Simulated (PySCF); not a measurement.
C2H6N, charge -1, singlet, at a GFN2-xTB geometry (a state made from the parent by changing its charge) (in this run its highest filled SCF level lies above zero, so its values depend strongly on the basis, on diffuse functions most of all); R2SCAN/6-311G** run with PySCF.

Input for PySCF:
```python
from pyscf import gto, scf, dft

mol = gto.M(
    atom='''
C    -1.21637720    0.28867341    0.05374961
C     0.17697552   -0.44013823   -0.25456409
N     1.33614369    0.19038411    0.11842677
H    -2.06534563   -0.27840227   -0.34298941
H    -1.21392740    1.28328319   -0.39237420
H    -1.34323106    0.39743753    1.13216679
H    -0.02424390   -1.51987389    0.18007200
H     0.19321043   -0.58669667   -1.35435427
H     1.33694191    0.28035220    1.15337858
''',
    basis='6-311g**',
    charge=-1,
    verbose=4,
    symmetry=True,
)

mf = dft.RKS(mol)
mf.xc = 'r2scan'
mf.kernel()
mf.analyze()
```

The log (banner, timings and long lists left out):

```
PySCF version 2.14.0

[INPUT] verbose = 4
[INPUT] num. atoms = 9
[INPUT] num. electrons = 26
[INPUT] charge = -1
[INPUT] spin (= nelec alpha-beta = 2S) = 0
[INPUT] symmetry True subgroup None
[INPUT] Mole.unit = angstrom
[INPUT] Symbol           X                Y                Z      unit          X                Y                Z       unit  Magmom
[...]
nuclear repulsion = 75.0679615487351
point group symmetry = C1
symmetry origin: [0. 0. 0.]
symmetry axis x: [1. 0. 0.]
symmetry axis y: [0. 1. 0.]
symmetry axis z: [0. 0. 1.]
num. orbitals of irrep A = 90
number of shells = 48
number of NR pGTOs = 141
number of NR cGTOs = 90
basis = 6-311g**
ecp = {}

******** <class 'pyscf.dft.rks.RKS'> ********
method = RKS
initial guess = minao
damping factor = 0
level_shift factor = 0
DIIS = <class 'pyscf.scf.diis.CDIIS'>
diis_start_cycle = 1
diis_space = 8
diis_damp = 0
SCF conv_tol = 1e-09
SCF conv_tol_grad = None
SCF max_cycles = 50
direct_scf = True
direct_scf_tol = 1e-13
XC library pyscf.dft.libxc version 7.1.2
    S. Lehtola, C. Steigemann, M. J. T. Oliveira, and M. A. L. Marques,  SoftwareX 7, 1–5 (2018)
XC functionals = r2scan
    J. W. Furness, A. D. Kaplan, J. Ning, J. P. Perdew, and J. Sun,  J. Phys. Chem. Lett. 11, 8208–8215 (2020)
    J. W. Furness, A. D. Kaplan, J. Ning, J. P. Perdew, and J. Sun,  J. Phys. Chem. Lett. 11, 9248–9248 (2020)
    J. W. Furness, A. D. Kaplan, J. Ning, J. P. Perdew, and J. Sun,  J. Phys. Chem. Lett. 11, 8208–8215 (2020)
    J. W. Furness, A. D. Kaplan, J. Ning, J. P. Perdew, and J. Sun,  J. Phys. Chem. Lett. 11, 9248–9248 (2020)
radial grids:
    Treutler-Ahlrichs [JCP 102, 346 (1995); DOI:10.1063/1.469408] (M4) radial grids

becke partition: Becke, JCP 88, 2547 (1988); DOI:10.1063/1.454033
pruning grids: <function nwchem_prune>
grids dens level: 3
symmetrized grids: True
atomic radii adjust function: <function treutler_atomic_radii_adjust>
small_rho_cutoff = 0
Set gradient conv threshold to 3.16228e-05
Initial guess from minao.
tot grids = 100992
init E= -134.380476846114
[...]
cycle= 1 E= -134.276607112187  delta_E= 0.104  |g|= 0.793  |ddm|=  2.1
[...]
cycle= 2 E= -132.739231002179  delta_E= 1.54  |g|= 2.14  |ddm|= 12.2
[...]
cycle= 3 E= -134.410723978187  delta_E= -1.67  |g|= 0.375  |ddm|= 11.9
[...]
cycle= 4 E= -134.446591297977  delta_E= -0.0359  |g|= 0.162  |ddm|= 0.74
[...]
cycle= 5 E= -134.453078798236  delta_E= -0.00649  |g|= 0.0332  |ddm|= 0.247
[...]
cycle= 6 E= -134.453354015501  delta_E= -0.000275  |g|= 0.012  |ddm|= 0.0588
[...]
cycle= 7 E= -134.453384544315  delta_E= -3.05e-05  |g|= 0.00358  |ddm|= 0.0132
[...]
cycle= 8 E= -134.453387611135  delta_E= -3.07e-06  |g|= 0.000755  |ddm|= 0.00484
[...]
cycle= 9 E= -134.453387777243  delta_E= -1.66e-07  |g|= 0.000102  |ddm|= 0.00118
[...]
cycle= 10 E= -134.453387780105  delta_E= -2.86e-09  |g|= 3.79e-05  |ddm|= 0.000292
[...]
cycle= 11 E= -134.453387780542  delta_E= -4.37e-10  |g|= 6.27e-06  |ddm|= 0.000103
[...]
Extra cycle  E= -134.453387780542  delta_E= 5.12e-13  |g|= 6.49e-06  |ddm|= 2.14e-05
converged SCF energy = -134.453387780542
**** SCF Summaries ****
Total Energy =                        -134.453387780541561
Nuclear Repulsion Energy =              75.067961548735127
One-electron Energy =                 -335.190584720348170
Two-electron Energy =                  125.669235391071481
Two-electron Coulomb Energy =          145.805738937745105
DFT Exchange-Correlation Energy =      -20.136503546673630
HOMO-LUMO gap [eV] =                     3.169378856521088
**** MO energy ****
[...]
 ** Mulliken pop on meta-lowdin orthogonal AOs  **
 ** Mulliken pop  **
 ** Mulliken atomic charges  **
charge of    0C =     -0.38065
charge of    1C =     -0.03962
charge of    2N =     -0.81357
charge of    3H =      0.03649
charge of    4H =      0.06206
charge of    5H =      0.06389
charge of    6H =     -0.07518
charge of    7H =      0.04263
charge of    8H =      0.10395

WARN: System has nonzero charge -1; the dipole moment is origin-dependent.
Location of origin: [0. 0. 0.]

Dipole moment(X, Y, Z, Debye): -3.12064, -0.10998,  0.38210
```
